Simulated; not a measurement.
Task: The mean radii <r> (bohr) of the occupied orbitals of an atom or ion are listed with their occupations. All-electron calculation, Dirac Kohn-Sham, BLYP, spin-unpolarised, spherical densities, finite nucleus; Fermi nuclear charge, rms radius of each element as measured or else 0.836 A^(1/3) + 0.57 fm. Program: a radial shooting solver on a logarithmic mesh with Libxc functionals.

orbital  occ.      <r>
1s1/2       2  0.01411
2s1/2       2  0.05847
2p1/2       2  0.04745
2p3/2       4  0.05741
3s1/2       2   0.1521
3p1/2       2   0.1430
3p3/2       4   0.1610
3d3/2       4   0.1390
3d5/2       6   0.1443
4s1/2       2   0.3317
4p1/2       2   0.3303
4p3/2       4   0.3664
4d3/2       4   0.3643
4d5/2       6   0.3753
4f5/2       6   0.3676
4f7/2       8   0.3731
5s1/2       2   0.6980
5p1/2       2   0.7284
5p3/2       4   0.8074
5d3/2       4   0.9126
5d5/2       6   0.9407
6s1/2       2    1.520
6p1/2       2    1.679
6p3/2       4    1.869

Name the element and its charge. Open shells, if any, are shared by 2j + 1.

Result: Z = 90, thorium, charge +4: Th4+ in [Rn]. The 1s radius gives Z: for a bare nucleus <r> = (2 gamma + 1)/(2Z) with gamma = sqrt(1 - (Z/c)^2), 0.01393 bohr for Z = 90, and screening makes it slightly larger (0.01411 here). The occupations add up to 86, and the charge is Z minus that.

Timing: the run behind this took 0.16 s (wall time) on one thread (processor not recorded).
